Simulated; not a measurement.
Results of a calculation; reference values are marked as such.
Charge is removed step by step from the 6p down level of Cm3+, starting from [Hg] 5f7 6p(up 3, down 3). Level of theory: scalar-relativistic Kohn-Sham, PBEsol, spin-polarised, spherical densities, finite nucleus; open shells are filled with parallel spins first (spin-orbit coupling, left out, can overturn this in heavy ions); Fermi nuclear charge, rms radius 5.8153 fm (a radial shooting solver on a logarithmic mesh with Libxc functionals).

| removed (e) | E - E(0) (eV) | eigenvalue (eV) | E minus straight line (eV) |
|---|---|---|---|
| 0 | 0.000 | -47.964 | 0.000 |
| 0.125 | 6.082 | -49.445 | -0.655 |
| 0.25 | 12.349 | -50.933 | -1.124 |
| 0.375 | 18.802 | -52.428 | -1.406 |
| 0.5 | 25.442 | -53.928 | -1.502 |
| 0.625 | 32.271 | -55.434 | -1.410 |
| 0.75 | 39.287 | -56.946 | -1.129 |
| 0.875 | 46.493 | -58.462 | -0.659 |
| 1 | 53.889 | -59.983 | 0.000 |

Removing the whole electron costs 53.889 eV by Delta-SCF, against 47.964 eV from minus the eigenvalue at the starting occupation. Slater's transition state (half an electron removed) gives 53.928 eV. Integrating minus the eigenvalue over the occupation (Janak's theorem) gives 53.943 eV. In this scalar-relativistic scheme the density is built from large components alone, so the theorem holds only approximately. The mean slope of the eigenvalue, de/dn, is 12.0 eV per electron.

Cost: 9 timed runs behind this took 0.35 s of wall time each, on one thread (processor not recorded).
